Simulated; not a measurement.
C4H11Cl3GaN⁻, that is Ga(NH2tBu)Cl3 with one electron more. Charge -1, multiplicity 2. Geometry PBE-D4/def2-SVP, that of the neutral singlet; atoms count from 1.

| atom | x (Å) | y (Å) | z (Å) |
| --- | --- | --- | --- |
| Ga1 | 0.895 | -2.104 | 1.291 |
| N2 | -0.401 | -0.543 | 0.787 |
| C3 | -0.214 | 0.493 | -0.299 |
| C4 | -1.445 | 1.413 | -0.285 |
| C5 | 1.059 | 1.289 | 0.011 |
| C6 | -0.098 | -0.236 | -1.642 |
| H7 | -1.292 | -1.043 | 0.632 |
| H8 | -0.534 | -0.067 | 1.696 |
| H9 | -2.377 | 0.845 | -0.488 |
| H10 | -1.351 | 2.192 | -1.067 |
| H11 | -1.554 | 1.929 | 0.691 |
| H12 | 0.993 | 1.790 | 0.998 |
| H13 | 1.953 | 0.638 | 0.025 |
| H14 | 1.202 | 2.074 | -0.758 |
| H15 | 0.778 | -0.911 | -1.666 |
| H16 | -1.000 | -0.848 | -1.849 |
| H17 | 0.003 | 0.505 | -2.459 |
| Cl18 | -0.380 | -2.819 | 2.923 |
| Cl19 | 2.773 | -1.190 | 1.913 |
| Cl20 | 0.988 | -3.407 | -0.454 |

The highest occupied level of the charge -1 doublet lies above zero (up to 2.09 eV). By energy differences it is unbound by 0.75 eV (vertical, to the charge 0 singlet, at PBE0-D4/def2-TZVP) and held by the finite basis.

Problem. Estimate the Mulliken populations from the PBE0/def2-TZVP orbitals of the program.

Solution. 
```csv
atom,charge (e),spin (α − β)
Ga1,0.45,0.33
N2,-0.15,-0.18
C3,-0.03,0.14
C4,-0.09,-0.28
C5,-0.16,-0.20
C6,-0.17,-0.20
H7,0.04,0.24
H8,0.04,0.24
H9,-0.01,0.14
H10,-0.02,0.14
H11,-0.01,0.14
H12,0.02,0.10
H13,0.11,0.04
H14,0.03,0.08
H15,0.11,0.04
H16,0.02,0.10
H17,0.03,0.08
Cl18,-0.41,0.01
Cl19,-0.40,0.03
Cl20,-0.40,0.03
```
Mulliken values and Mayer orders depend strongly on the basis.

Problem. Where does the spin sit?

Solution. Summed by element: Ga 0.33, N -0.18, C -0.54, H 1.32, Cl 0.07, of 1 unpaired in all. Largest on single atoms: Ga1 0.33, C4 -0.28, H7 0.24.

Problem. And the Mayer bond orders between bonded heavy atoms (over 0.3)?

Solution. Ga1–N2 0.36 (2.09 Å); Ga1–Cl18 0.82 (2.19 Å); Ga1–Cl19 0.84 (2.18 Å); Ga1–Cl20 0.84 (2.18 Å); N2–C3 0.85 (1.51 Å); C3–C4 0.96 (1.54 Å); C3–C5 0.98 (1.53 Å); C3–C6 0.98 (1.53 Å).
